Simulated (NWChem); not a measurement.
|  | SMILES | formula | geometry optimised at |
|---|---|---|---|
| A | C[B]([GeH3])Cl | CH6BClGe | PBE0/def2-SVP |
| B | [NH]=[Zr]([OH])[Cl] | ZrNH2OCl | PBE0/def2-SVP |
| C | O=[CH][GeH2][Cl] | CH3ClGeO | PBE0/def2-SVP |
| D | C[O][InH][OH] | CH5InO2 | PBE-D3(BJ)/def2-SVP |

Problem. Rank by dipole moment, lowest first, as NWChem gives it at B97-D/def2-SVP; def2 core potentials past Kr. Flexible species stand in one conformer each, which need not be the lowest.

Solution. C (0.29 D), A (1.36 D), D (2.34 D), B (3.61 D)
